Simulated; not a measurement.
Bk29+, configuration [Xe] 4f14 (the NIST ground configuration). Calculated with a radial shooting solver on a logarithmic mesh with Libxc functionals: scalar-relativistic Kohn-Sham, exchange-only LDA, spin-polarised, spherical densities, point nucleus.

Unscreened Slater integrals over Kohn-Sham orbitals (cm^-1). They are taken over the spin-up orbitals.

integral    value
F0(5p,5p)  315970
F2(5p,5p)  170170
F0(5p,5s)  329480
G1(5p,5s)  217700
F0(5p,4f)  385770
F2(5p,4f)  127260
G2(5p,4f)   38456
G4(5p,4f)   36256
F0(5p,4d)  383540
F2(5p,4d)  131020
G1(5p,4d)   36902
G3(5p,4d)   37756
F0(5s,5s)  345990
F0(5s,4f)  414590
G3(5s,4f)   48317
F0(5s,4d)  411960
G2(5s,4d)   50184
F0(4f,4f)  633920
F2(4f,4f)  331130
F4(4f,4f)  214870
F6(4f,4f)  156800
F0(4f,4d)  614260
F2(4f,4d)  305980
F4(4f,4d)  198500
G1(4f,4d)  328340
G3(4f,4d)  221020
G5(4f,4d)  160720
F0(4d,4d)  605220
F2(4d,4d)  308510
F4(4d,4d)  208730

Cost: the calculation behind this took 0.25 s (wall time) on one thread (processor not recorded).
